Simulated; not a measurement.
Cl2H2NSV (`[NH2][V](=[S])([Cl])[Cl]`). Total charge 0; spin multiplicity 1.

Z-matrix (Å, degrees):
```
V
S 1 1.982
Cl 1 2.147 2 111.0
N 1 1.790 2 105.4 3 118.5
Cl 1 2.147 2 111.0 3 -123.0
H 4 1.014 1 119.0 2 -180.0
H 4 1.008 1 128.4 2 0.0
```

Problem. What are the harmonic wavenumbers in cm⁻¹ at PBE0-D4/def2-TZVP (finite differences of forces, unscaled)? (Best estimate.)

Solution. Computed: 132, 152, 168, 186, 225, 379, 423, 479, 520, 585, 693, 782, 1516, 3541, 3677.

Problem. Is this a minimum?

Solution. Yes, all 15 modes are real.

Problem. Give the ideal-gas thermochemistry at 298.15 K and 1 bar (rigid rotor, harmonic oscillator; point group Cs, symmetry number 1).

Solution. Zero-point energy 80.5 kJ/mol; H(298) − E = 102.2 kJ/mol; entropy 362.7 J/(mol·K), of which translation 172.9, rotation 120.8, vibration 69.0; G(298) − E = -6.0 kJ/mol.

Problem. And at 400, 500, 600, 800 and 1000 K?

Solution. 
```tsv
T (K)	H − E (kJ/mol)	S (J/mol/K)	G − E (kJ/mol)
400	113.6	395.5	-44.7
500	125.6	422.3	-85.6
600	138.1	445.2	-129.0
800	164.3	482.8	-221.9
1000	191.5	513.1	-321.6
```

Problem. Rotational constants (cm⁻¹)?

Solution. 0.0599, 0.05435, 0.04101.

Wall times of runs on this molecule (7 atoms): PBE0-D4/def2-TZVP relaxation, 20 s; PBE0-D4/def2-TZVP vibrational analysis, 77 s. They ran on 4 threads of Intel Xeon 6975P-C. The hosts were shared with other jobs. The program was a development build.
